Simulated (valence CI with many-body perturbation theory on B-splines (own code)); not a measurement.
# E1 line list for Db XXV

Computed by configuration interaction combined with many-body perturbation theory (CI+MBPT): three valence electrons over a frozen Dirac-Fock core [Xe] 4f14 5d10, a basis of 7 s, 7 p, 7 d, 7 f, 4 g, 2 h functions for each j, with the one-electron correlation potential Σ1, the two-electron term Σ2, the three-electron term Σ3, Breit, model QED; selected CI, second order for the rest, scaled by the run's own slope (own B-spline code, finite nucleus).

No measured levels were compared; by estimate terms of the open shell hold to a few per cent of their energy, and close levels can change places; configurations with another count of f electrons can be misplaced by thousands of cm⁻¹. Excitations out of the core, of the other parity, are not computed and may begin above about 134 eV (a cautious bound); beyond it only levels of the ground parity were kept, without lifetimes. The start configuration was taken from a lighter ion of the sequence.

Lines 101 to 150 of 521 in falling wavelength, among levels below 1084200 cm⁻¹, chosen from the strongest by gf and those to the six lowest levels. Wavelengths and rates use the calculated energies, so an error of 2000 cm⁻¹ moves a line at 29.48 nm by 0.59 % and its rate by three times that or more. Electric multipoles are in the length gauge, E1 and E2 with the static RPA response of the core. Weak lines are less certain than strong ones. Lines between different terms over intervals too small for the method are left out, as are lines whose strength nearly cancels. Where a level lies close to another of its J and parity, the split of strength between their lines is uncertain. The highest levels of a list are the least certain.

Levels are named by their leading jj configuration (3d3/2^4 stands for four electrons in 3d with j = 3/2), which in mixed levels can hold well under half, so a name can repeat and another be missing. Letters in brackets count levels of one name in rising energy.

| λ vac (nm) | Upper | Lower | A (s⁻¹) | S (a.u.) with core polarisation | S without |
| --- | --- | --- | --- | --- | --- |
| 29.48 | (5f5/2 6p1/2 6p3/2) J=3/2 [a] | (5f5/2 6s 6p3/2) J=3/2 [a] | 4.35e+09 | 2.20e-01 | 3.28e-01 |
| 29.43 | (5f5/2 5f7/2 6p1/2) J=9/2 [b] | (5f5/2 5f7/2 6s) J=11/2 [a] | 3.11e+09 | 3.91e-01 | 5.77e-01 |
| 29.42 | (5f7/2 6p1/2 6p3/2) J=5/2 [a] | (5f5/2 6s 6p3/2) J=7/2 [b] | 2.97e+09 | 2.24e-01 | 3.35e-01 |
| 29.37 | (5f7/2 6p1/2 6p3/2) J=9/2 [a] | (5f7/2 6s 6p3/2) J=9/2 [a] | 1.80e+09 | 2.24e-01 | 3.35e-01 |
| 29.37 | (5f5/2 5f7/2 6p1/2) J=7/2 [b] | (5f5/2 5f7/2 6s) J=9/2 [a] | 2.74e+09 | 2.74e-01 | 4.05e-01 |
| 29.36 | (5f5/2 6p1/2 6p3/2) J=9/2 | (5f5/2 6s 6p3/2) J=9/2 | 6.11e+09 | 7.63e-01 | 1.13e+00 |
| 29.36 | (5f5/2 6p1/2^2) J=5/2 | (5f5/2 6s 6p1/2) J=3/2 | 6.27e+09 | 4.70e-01 | 6.96e-01 |
| 29.32 | (5f7/2 6p1/2 6p3/2) J=7/2 [a] | (5f7/2 6s 6p3/2) J=7/2 [a] | 1.61e+09 | 1.60e-01 | 2.38e-01 |
| 29.29 | (5f7/2 6p1/2^2) J=7/2 | (5f7/2 6s 6p1/2) J=7/2 [b] | 1.04e+10 | 1.03e+00 | 1.53e+00 |
| 29.22 | (5f5/2 5f7/2 6p1/2) J=3/2 [b] | (5f5/2 5f7/2 6s) J=3/2 [a] | 1.96e+09 | 9.64e-02 | 1.43e-01 |
| 29.21 | (5f7/2 6p1/2 6p3/2) J=5/2 [a] | (5f7/2 6s 6p3/2) J=7/2 [a] | 4.76e+09 | 3.51e-01 | 5.23e-01 |
| 29.17 | (5f7/2 6p1/2 6p3/2) J=9/2 [a] | (5f7/2 6s 6p3/2) J=11/2 | 8.92e+09 | 1.09e+00 | 1.63e+00 |
| 29.16 | (6s 6p1/2 6p3/2) J=3/2 [b] | (6s^2 6p3/2) J=3/2 | 6.47e+09 | 3.17e-01 | 4.71e-01 |
| 29.15 | (5f7/2 6p1/2^2) J=7/2 | (5f7/2 6s 6p1/2) J=5/2 | 6.64e+09 | 6.50e-01 | 9.62e-01 |
| 29.14 | (6s 6p1/2 6p3/2) J=1/2 | (6s^2 6p3/2) J=3/2 | 7.39e+09 | 1.80e-01 | 2.72e-01 |
| 28.99 | (5f5/2 6p1/2 6p3/2) J=5/2 [b] | (5f5/2 6s 6p3/2) J=3/2 [a] | 3.38e+09 | 2.44e-01 | 3.63e-01 |
| 28.94 | (5f5/2 6p1/2 6p3/2) J=3/2 [a] | (5f5/2 6s 6p3/2) J=5/2 [a] | 3.20e+09 | 1.53e-01 | 2.29e-01 |
| 28.90 | (5f5/2 6p1/2 6p3/2) J=7/2 [b] | (5f5/2 6s 6p3/2) J=9/2 | 9.42e+09 | 8.98e-01 | 1.34e+00 |
| 28.88 | (5f7/2 6p1/2 6p3/2) J=7/2 [b] | (5f7/2 6s 6p3/2) J=9/2 [a] | 1.71e+09 | 1.62e-01 | 2.42e-01 |
| 28.87 | (5f5/2 6p1/2^2) J=5/2 | (5f5/2 6s 6p1/2) J=7/2 | 1.34e+10 | 9.57e-01 | 1.42e+00 |
| 28.77 | (5f7/2 6p1/2 6p3/2) J=9/2 [b] | (5f5/2 6s 6p3/2) J=7/2 [b] | 1.01e+09 | 1.18e-01 | 1.76e-01 |
| 28.77 | (5f7/2 6p1/2^2) J=7/2 | (5f7/2 6s 6p1/2) J=9/2 | 1.32e+10 | 1.24e+00 | 1.85e+00 |
| 28.74 | (5f7/2 6p1/2 6p3/2) J=9/2 [b] | (5f7/2 6s 6p3/2) J=9/2 [a] | 4.19e+09 | 4.90e-01 | 7.31e-01 |
| 28.70 | (5f7/2 6p1/2 6p3/2) J=7/2 [b] | (5f7/2 6s 6p3/2) J=7/2 [a] | 1.42e+09 | 1.32e-01 | 1.98e-01 |
| 28.65 | (5f5/2 6p1/2 6p3/2) J=3/2 [b] | (5f5/2 6s 6p3/2) J=1/2 | 3.94e+09 | 1.83e-01 | 2.71e-01 |
| 28.57 | (5f7/2 6p1/2 6p3/2) J=9/2 [b] | (5f7/2 6s 6p3/2) J=7/2 [a] | 1.06e+09 | 1.22e-01 | 1.79e-01 |
| 28.55 | (5f7/2 6p1/2 6p3/2) J=9/2 [b] | (5f7/2 6s 6p3/2) J=11/2 | 1.08e+09 | 1.24e-01 | 1.84e-01 |
| 28.44 | (5f7/2 6p1/2 6p3/2) J=3/2 | (5f7/2 6s 6p3/2) J=5/2 [a] | 3.43e+09 | 1.56e-01 | 2.31e-01 |
| 28.41 | (5f7/2 6p1/2 6p3/2) J=11/2 | (5f7/2 6s 6p3/2) J=9/2 [a] | 6.89e+08 | 9.35e-02 | 1.37e-01 |
| 28.36 | (5f7/2 6p1/2 6p3/2) J=5/2 [b] | (5f7/2 6s 6p3/2) J=5/2 [a] | 1.10e+09 | 7.40e-02 | 1.10e-01 |
| 28.36 | (5f5/2 5f7/2 6p1/2) J=7/2 [a] | (5f5/2^2 6s) J=5/2 | 3.89e+08 | 3.50e-02 | 5.17e-02 |
| 28.33 | (5f5/2 6p1/2 6p3/2) J=5/2 [b] | (5f5/2 6s 6p3/2) J=7/2 [a] | 4.01e+09 | 2.70e-01 | 4.02e-01 |
| 28.30 | (5f5/2 6p1/2 6p3/2) J=9/2 | (5f5/2 6s 6p3/2) J=7/2 [a] | 1.24e+09 | 1.39e-01 | 2.06e-01 |
| 28.23 | (5f5/2 5f7/2 6p1/2) J=5/2 [b] | (5f5/2 5f7/2 6s) J=7/2 [a] | 1.16e+09 | 7.73e-02 | 1.14e-01 |
| 28.22 | (5f7/2 6p1/2 6p3/2) J=11/2 | (5f7/2 6s 6p3/2) J=11/2 | 7.12e+09 | 9.48e-01 | 1.41e+00 |
| 28.06 | (5f5/2 5f7/2 6p1/2) J=5/2 [a] | (5f5/2^2 6s) J=5/2 | 1.67e+08 | 1.09e-02 | 1.61e-02 |
| 27.79 | (5f7/2 6p1/2 6p3/2) J=5/2 [b] | (5f5/2 6s 6p3/2) J=3/2 [b] | 1.12e+09 | 7.12e-02 | 1.06e-01 |
| 27.76 | (5f5/2 5f7/2 6p1/2) J=11/2 [a] | (5f5/2^2 6s) J=9/2 | 7.20e+08 | 9.13e-02 | 1.34e-01 |
| 27.72 | (5f5/2 5f7/2 6p1/2) J=9/2 [a] | (5f5/2^2 6s) J=9/2 | 1.88e+08 | 1.98e-02 | 2.93e-02 |
| 27.70 | (5f5/2 6p1/2 6p3/2) J=3/2 [b] | (5f5/2 6s 6p3/2) J=5/2 [a] | 3.61e+09 | 1.51e-01 | 2.24e-01 |
| 27.67 | (5f5/2 6p1/2 6p3/2) J=1/2 | (5f5/2 6s 6p3/2) J=3/2 [a] | 5.67e+09 | 1.18e-01 | 1.75e-01 |
| 27.57 | (5f7/2 6s 6p1/2) J=5/2 | (5f5/2 6s^2) J=5/2 | 1.91e+08 | 1.18e-02 | 1.78e-02 |
| 27.45 | (5f5/2 5f7/2 6p1/2) J=7/2 [a] | (5f5/2^2 6s) J=9/2 | 4.57e+07 | 3.74e-03 | 5.57e-03 |
| 27.45 | (5f7/2 6s 6p1/2) J=7/2 [b] | (5f5/2 6s^2) J=5/2 | 1.96e+08 | 1.60e-02 | 2.37e-02 |
| 27.31 | (5f5/2 5f7/2 6p1/2) J=7/2 [b] | (5f5/2^2 6s) J=5/2 | 3.91e+08 | 3.15e-02 | 4.62e-02 |
| 27.24 | (5f5/2 6p1/2^2) J=5/2 | (5f5/2 6s 6p1/2) J=5/2 [a] | 1.38e+09 | 8.25e-02 | 1.23e-01 |
| 27.16 | (5f7/2 6p1/2^2) J=7/2 | (5f7/2 6s 6p1/2) J=7/2 [a] | 1.21e+09 | 9.59e-02 | 1.43e-01 |
| 26.81 | (5f5/2 5f7/2 6p1/2) J=3/2 [a] | (5f5/2^2 6s) J=5/2 | 1.06e+08 | 4.05e-03 | 6.03e-03 |
| 26.77 | (5f5/2 5f7/2 6p1/2) J=9/2 [b] | (5f5/2^2 6s) J=9/2 | 1.82e+08 | 1.72e-02 | 2.54e-02 |
| 26.22 | (5f5/2 5f7/2 6p1/2) J=5/2 [b] | (5f5/2^2 6s) J=5/2 | 3.15e+07 | 1.68e-03 | 2.46e-03 |

The run behind this needed 1.8 min of wall time on one thread of Intel Xeon at 2.3 GHz. The host was shared with other jobs.
